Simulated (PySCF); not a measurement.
What does the PBE0-D3(BJ)/def2-SVP structure of InChI=1S/C5H4F2/c1-2-5(3-6)4-7/h1,3H,4H2/b5-3- look like in three dimensions?

```
atom  x, y, z in Å
C1     2.403   -0.692   -0.063
C2     1.271   -0.256   -0.089
C3    -0.073    0.216   -0.121
C4    -0.314    1.535   -0.183
F5    -1.543    2.024   -0.209
C6    -1.188   -0.791   -0.073
F7    -1.106   -1.549    1.064
H8     3.405   -1.077   -0.033
H9     0.462    2.304   -0.228
H10   -1.119   -1.465   -0.944
H11   -2.160   -0.274   -0.097
```

Orientation and origin are arbitrary. Atoms count from 1 in this order. The 2 C–F bonds span 1.323 Å (C4–F5, drawn single) to 1.369 Å (C6–F7, drawn single), a spread of 0.046 Å. The C–C distances run from 1.213 Å (C1≡C2, drawn triple) to 1.503 Å (C3–C6, drawn single), a spread of 0.290 Å. Of the pairs four or more bonds apart, F5···H11 is among the closest relative to their van der Waals radii: 2.38 Å, 89 % of the sum of Bondi's values.

Bonds between heavy atoms (Å): C1≡C2 1.213, C2–C3 1.425, C3=C4 1.342, C4–F5 1.323, C3–C6 1.503, C6–F7 1.369.

The calculation used PySCF, PBE0-D3(BJ)/def2-SVP geometry optimisation, gas phase.

Point group: C1 (no symmetry element, even within 0.4 Å). No PBE0-D3(BJ)/def2-SVP frequencies stand behind this structure, so it isn't proved a minimum. One conformer, not necessarily the lowest (C2–C3–C6–F7 59°).

The PBE0-D3(BJ)/def2-SVP geometry optimisation behind this (11 atoms in its input) needed 47 s of wall time on one thread of Arm Neoverse V1, with a peak memory of 0.51 GiB. The host was shared with other jobs, which can slow a run.
